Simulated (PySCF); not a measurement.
Isomers of C2H9N3Si2. Computed with TDDFT CAM-B3LYP/def2-SVPD, vertical, gas phase, core orbitals frozen in the response in PySCF 2.14.0, density-fitted response routines. Geometries: GFN2-xTB; one conformer of each isolated species. Triplets are in the Tamm–Dancoff approximation.

A. `N#C[Si@H](N)NC[SiH3]`
B. `CN[Si@H](N)[SiH2]C#N`
C. `N#C[SiH2]C[SiH](N)N`
D. `CN[Si@@H](C#N)[SiH2]N`

Lowest singlet levels (six at most, fewer where fewer were computed) with oscillator strengths:

1. 5.56 eV (f 0.006); 5.86 eV (f 0.010); 6.15 eV (f 0.001); 6.45 eV (f 0.013); 6.83 eV (f 0.003); 6.93 eV (f 0.007); T1 5.23 eV
2. 5.49 eV (f 0.031); 5.86 eV (f 0.020); 6.33 eV (f 0.013); 6.54 eV (f 0.006); 6.72 eV (f 0.019); 6.78 eV (f 0.024); T1 5.02 eV
3. 6.72 eV (f 0.032); 6.79 eV (f 0.041); 6.93 eV (f 0.003); 7.05 eV (f 0.009); 7.30 eV (f 0.019); 7.36 eV (f 0.003); T1 5.99 eV
4. 5.87 eV (f 0.011); 6.23 eV (f 0.005); 6.83 eV (f 0.055); 6.94 eV (f 0.007); 7.16 eV (f 0.003); 7.30 eV (f 0.011); T1 5.61 eV

Question: Which spectrum belongs to which structure?

Answer: 1 = D, 2 = B, 3 = C, 4 = A.
- A: S1 at 5.87 eV, HOMO→LUMO (67%), HOMO→LUMO+1 (28%); Löwdin shares by element: HOMO nitrogen 51% or more, carbon 16% or more, silicon 15% (atoms not listed hold the other 18%); LUMO nitrogen 27% or more, silicon 22% or more, carbon 19% or more (atoms not listed hold the other 33%); HOMO -8.56 and LUMO 0.47 eV.
- B: S1 at 5.49 eV, HOMO→LUMO (84%), HOMO→LUMO+1 (9%); Löwdin shares by element: HOMO nitrogen 50% or more, silicon 19%, carbon 10% or more (atoms not listed hold the other 21%); LUMO silicon 43%, carbon 10% or more, nitrogen 7% or more (atoms not listed hold the other 40%); HOMO -8.38 and LUMO 0.32 eV.
- C: S1 at 6.72 eV, HOMO-1→LUMO (38%), HOMO-1→LUMO+2 (19%), HOMO-1→LUMO+3 (14%); Löwdin shares by element: HOMO nitrogen 53% or more, carbon 12% or more, silicon 12% or more, hydrogen 5% or more (atoms not listed hold the other 18%); LUMO silicon 33%, carbon 12% or more, nitrogen 12% or more (atoms not listed hold the other 43%); HOMO -8.85 and LUMO 0.59 eV.
- D: S1 at 5.56 eV, HOMO→LUMO (71%), HOMO→LUMO+1 (24%); Löwdin shares by element: HOMO nitrogen 53% or more, carbon 11% or more, silicon 7% or more, hydrogen 5% or more (atoms not listed hold the other 23%); LUMO silicon 43%, carbon 16% or more, nitrogen 15% or more (atoms not listed hold the other 26%); HOMO -8.65 and LUMO 0.17 eV.
B and D have S1 within 0.08 eV of each other; their strongest listed levels stand at 5.49 eV (f 0.031) and 6.45 eV (f 0.013).

Timing: 4 timed runs behind this (TDDFT CAM-B3LYP/def2-SVPD; inputs of 16 atoms) took 53 s to 1.8 min of wall time each, on one thread of Arm Neoverse N1 or Intel Xeon Platinum 8488C. The hosts were shared with other jobs.
